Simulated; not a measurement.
Level of theory: PBE0-D3(BJ)/def2-TZVP. No frequencies were computed at this level; a stability line speaks of the orbitals, not of the geometry.

Input:
```yaml
crystal:
  periodic: [false, false, false]
  atoms:
    - { symbol: C, position_ang: [1.259822, -0.144458, -0.321184] }
    - { symbol: Si, position_ang: [-0.511999, 0.009512, 0.006392] }
    - { symbol: H, position_ang: [2.263141, -0.012971, 0.028109] }
    - { symbol: H, position_ang: [-0.835134, -0.555007, 1.328247] }
    - { symbol: H, position_ang: [-1.252663, -0.719662, -1.025161] }
    - { symbol: H, position_ang: [-0.923168, 1.422584, -0.016403] }
basis:
  gaussian: { orbitals: def2-tzvp }
hamiltonian:
  xc: pbe0
  dispersion: d3bj
relax:
  max_steps: 150
magnetization:
  spin_polarized: true
  initial_magnetization: 2
```

Output:

```
Functional definition: PBE0
624 factors; their error is unknown
mean field evaluation 1: about -8970.0136 eV, gradient 1.8e1 eV
mean field evaluation 2: about -8970.1617 eV, gradient 1.7e1 eV
mean field evaluation 4: about -8971.8085 eV, gradient 5.6e-1 eV
mean field evaluation 8: about -8971.8434 eV, gradient 1.3e-1 eV
mean field evaluation 16: about -8971.8435 eV, gradient 7.8e-6 eV
mean field -8971.84350770 eV, -329.7091675741 hartree, gradient 7.8e-6 eV, S^2 2.009629; 0 other end points of the search recorded, 0 dependent functions left out
reference -8971.84353573 eV, -329.7091686041 hartree; 13, 11 occupied and 79, 81 virtual orbitals, 624 factors
relax step   1: F+E_penalty+E_count = -8971.91406011 eV  Δ(F+E_penalty+E_count) = +0.000e0 eV  max|allowed force component| = 3.918e-1 eV/Å  Δτ_max = 0.0000 Å  (27 SCF iters, accepted)
these checks for a lower state are left out or cut short: starts, cluster_reference, orbital_swaps, neighbouring_geometries, increment
624 factors; their error is unknown
mean field -8971.85748972 eV, -329.7096814037 hartree, gradient 5.4e-6 eV, S^2 2.009911; 0 other end points of the search recorded, 0 dependent functions left out
reference -8971.85751779 eV, -329.7096824353 hartree; 13, 11 occupied and 79, 81 virtual orbitals, 624 factors
relax step   2: F+E_penalty+E_count = -8971.92785661 eV  Δ(F+E_penalty+E_count) = -1.380e-2 eV  max|allowed force component| = 9.321e-2 eV/Å  Δτ_max = 0.0232 Å  (31 SCF iters, accepted)
these checks for a lower state are left out or cut short: starts, cluster_reference, orbital_swaps, neighbouring_geometries, increment
624 factors; their error is unknown
mean field -8971.86040958 eV, -329.7097887068 hartree, gradient 5.5e-6 eV, S^2 2.010106; 0 other end points of the search recorded, 0 dependent functions left out
reference -8971.86043769 eV, -329.7097897395 hartree; 13, 11 occupied and 79, 81 virtual orbitals, 624 factors
relax step   3: F+E_penalty+E_count = -8971.93068054 eV  Δ(F+E_penalty+E_count) = -2.824e-3 eV  max|allowed force component| = 8.833e-2 eV/Å  Δτ_max = 0.0197 Å  (31 SCF iters, accepted)
these checks for a lower state are left out or cut short: starts, cluster_reference, orbital_swaps, neighbouring_geometries, increment
624 factors; their error is unknown
mean field evaluation 32: about -8971.8002 eV, gradient 2.0e0 eV
mean field -8971.86307702 eV, -329.7098867332 hartree, gradient 1.6e-5 eV, S^2 2.010594; 0 other end points of the search recorded, 0 dependent functions left out
reference -8971.86310511 eV, -329.7098877656 hartree; 13, 11 occupied and 79, 81 virtual orbitals, 624 factors
relax step   4: F+E_penalty+E_count = -8971.93328697 eV  Δ(F+E_penalty+E_count) = -2.606e-3 eV  max|allowed force component| = 1.356e-1 eV/Å  Δτ_max = 0.0574 Å  (29 SCF iters, accepted)
these checks for a lower state are left out or cut short: starts, cluster_reference, orbital_swaps, neighbouring_geometries, increment
624 factors; their error is unknown
mean field -8971.86366336 eV, -329.7099082808 hartree, gradient 5.6e-6 eV, S^2 2.010587; 0 other end points of the search recorded, 0 dependent functions left out
reference -8971.86369148 eV, -329.7099093141 hartree; 13, 11 occupied and 79, 81 virtual orbitals, 624 factors
relax step   5: F+E_penalty+E_count = -8971.93384026 eV  Δ(F+E_penalty+E_count) = -5.533e-4 eV  max|allowed force component| = 2.061e-3 eV/Å  Δτ_max = 0.0114 Å  (30 SCF iters, accepted)
624 factors; their error is unknown
mean field evaluation 64: about -8971.8637 eV, gradient 8.2e-6 eV
mean field -8971.86366336 eV, -329.7099082808 hartree, gradient 1.8e-5 eV, S^2 2.010587; 1 other end points of the search recorded, 0 dependent functions left out
reference -8971.86369148 eV, -329.7099093141 hartree; 13, 11 occupied and 79, 81 virtual orbitals, 624 factors
Total energy: -8971.93386838 eV, -329.7124882678 hartree
Atom 0 at     1.266252    -0.138035    -0.252416 Å, force    -0.000236    -0.001913    -0.000989 eV/Å
Atom 1 at    -0.514856     0.009924     0.021602 Å, force    -0.000924     0.000599     0.000095 eV/Å
Atom 2 at     2.319096    -0.018058    -0.052488 Å, force     0.001779     0.001095    -0.000212 eV/Å
Atom 3 at    -0.893787    -0.561834     1.343967 Å, force    -0.001531    -0.000598    -0.000700 eV/Å
Atom 4 at    -1.239376    -0.729751    -1.044701 Å, force     0.001321     0.000929     0.002061 eV/Å
Atom 5 at    -0.937330     1.437752    -0.015963 Å, force    -0.000410    -0.000113    -0.000254 eV/Å
Dipole moment:     0.097490     0.028041     0.047991 e Å
```

Cost: about 9 core-seconds (a rough figure).
